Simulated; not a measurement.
Results of a calculation; reference values are marked as such.
Species: Rh28+. Configuration: [Ne] 3s1.5 3p5 4s0.5 (fractional occupations, a model configuration). Level of theory: Dirac Kohn-Sham, PBEsol, spin-unpolarised, spherical densities, finite nucleus; open shells fill j = l - 1/2 first; Fermi nuclear charge, rms radius 4.4945 fm (a radial shooting solver on a logarithmic mesh with Libxc functionals).

Unscreened Slater integrals over Kohn-Sham orbitals (cm^-1). Large and small components are both included.

integral          value
F0(4s1/2,4s1/2)  291880
F0(4s1/2,3p3/2)  358470
G1(4s1/2,3p3/2)   37287
F0(4s1/2,3p1/2)  360080
G1(4s1/2,3p1/2)   37560
F0(4s1/2,3s1/2)  356840
G0(4s1/2,3s1/2)   28674
F0(3p3/2,3p3/2)  575280
F2(3p3/2,3p3/2)  289550
F0(3p3/2,3p1/2)  581610
G2(3p3/2,3p1/2)  291060
F0(3p3/2,3s1/2)  568370
G1(3p3/2,3s1/2)  369300
F0(3p1/2,3p1/2)  588250
F0(3p1/2,3s1/2)  574300
G1(3p1/2,3s1/2)  368330
F0(3s1/2,3s1/2)  562990

The run behind this needed 0.06 s of wall time on one thread (processor not recorded).
